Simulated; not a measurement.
Values are calculated unless marked as measured or tabulated.
Fl I, configuration [Rn] 5f14 6d9 7s2 7p2 6f1 (a chosen configuration; the ground configuration is not known).

Level of theory: scalar-relativistic Kohn-Sham, BP86, spin-unpolarised, spherical densities, finite nucleus; Fermi nuclear charge, rms radius 6.1 fm (estimated from 0.836 A^(1/3) + 0.57 fm) (a radial shooting solver on a logarithmic mesh with Libxc functionals).

Energy parts (hartree):
total: -49233.9708
kinetic: 66231.9950
electron-nucleus: -132118.6027
Hartree: 17362.5160
exchange-correlation: -709.8790

Orbitals (lengths in bohr, moments of r in powers of bohr; r(max) is where P^2 peaks):
| orbital | occ. | eigenvalue (hartree) | r(max) |
|---|---|---|---|
| 1s | 2 | -7418.035 | 0.005008 |
| 2s | 2 | -1524.218 | 0.03307 |
| 2p | 6 | -1129.898 | 0.03107 |
| 3s | 2 | -410.6664 | 0.09615 |
| 3p | 6 | -305.7571 | 0.1054 |
| 3d | 10 | -244.4315 | 0.08758 |
| 4s | 2 | -118.6901 | 0.2134 |
| 4p | 6 | -84.77942 | 0.2406 |
| 4d | 10 | -61.46918 | 0.2436 |
| 4f | 14 | -40.16323 | 0.2049 |
| 5s | 2 | -31.66289 | 0.4242 |
| 5p | 6 | -20.32737 | 0.4888 |
| 5d | 10 | -11.78014 | 0.5369 |
| 6s | 2 | -6.35040 | 0.8342 |
| 5f | 14 | -4.00194 | 0.5881 |
| 6p | 6 | -3.21953 | 1.014 |
| 6d | 9 | -0.96771 | 1.284 |
| 7s | 2 | -0.85606 | 1.849 |
| 7p | 2 | -0.32943 | 2.603 |
| 6f | 1 | -0.01792 | 15.42 |

The highest occupied level is 6f at -0.488 eV. Summed over all electrons, <r^2> = 386.7 bohr^2, which gives a Langevin (diamagnetic) susceptibility term of -306 x 10^-6 cm^3/mol. The electron density at the nucleus is 4.89e+07 e/bohr^3 (large components only). The density falls to 0.001 e/bohr^3 at r = 4.51 bohr.

Empty levels of this run are not shown, since the potential may be unsettled where no density lies.

Run time: the run behind this needed 0.47 s of wall time on one thread of Arm Neoverse V2. The host was shared, so the time is rough.
